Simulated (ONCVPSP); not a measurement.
**Building the ONCV potential for Pd (Z = 46) (PBE, scalar-relativistic).**

```
Element                 : palladium (Pd)
Generator               : ONCVPSP 4.0.1
Type                    : optimised norm-conserving Vanderbilt (ONCV)
Functional              : PBE
Relativity              : scalar-relativistic
Frozen core             : [Ar] 3d10
Valence charge          : 18
Reference configuration : 4s2 4p6 4d10
Partial waves           : 4s: rc 1.25 bohr, ncon 3, nbas 8, qcut 10 1/bohr, 1 projector; 4p: rc 1.20 bohr, ncon 4, nbas 7, qcut 5.9 1/bohr, 2 projectors, debl 2.1 Ha; 4d: rc 1.70 bohr, ncon 4, nbas 8, qcut 10.2 1/bohr, 2 projectors, debl 2.2 Ha
Local potential         : polynomial inside 1.05 bohr (lpopt 5, dvloc0 4 Ha)
Core correction         : Teter function, fcfact 3.25, rcfact 1.55
```

All-electron outer shells of the reference configuration (PBE, scalar-relativistic, ld1.x):

```json
{"shell": "4s", "level (eV)": "-85.33", "outermost node (bohr)": "0.45", "outermost maximum (bohr)": "0.85"}
{"shell": "4p", "level (eV)": "-51.20", "outermost node (bohr)": "0.46", "outermost maximum (bohr)": "0.91"}
{"shell": "4d", "level (eV)": "-4.05", "outermost node (bohr)": "0.45", "outermost maximum (bohr)": "1.10"}
```

Estimate the cutoffs (Ha) at which the residual kinetic energy of the hardest occupied pseudo-wave falls to 1 and 0.1 mHa per electron.

84 Ha and 104 Ha.

What does a ghost test show?

No bound ghost flagged; no localised positive-energy state flagged.

Which valence shell sets the plane-wave cutoff?

4p: 84 Ha for 1 mHa per electron, against 36 Ha for 4s.

Its largest configuration-test error is +111 meV (4s2 4p6 4d9 5s1). 1 of 4 tests not solved or not reliable.

The ONCVPSP run behind this took 2.9 s (wall time) on one thread (processor not recorded).
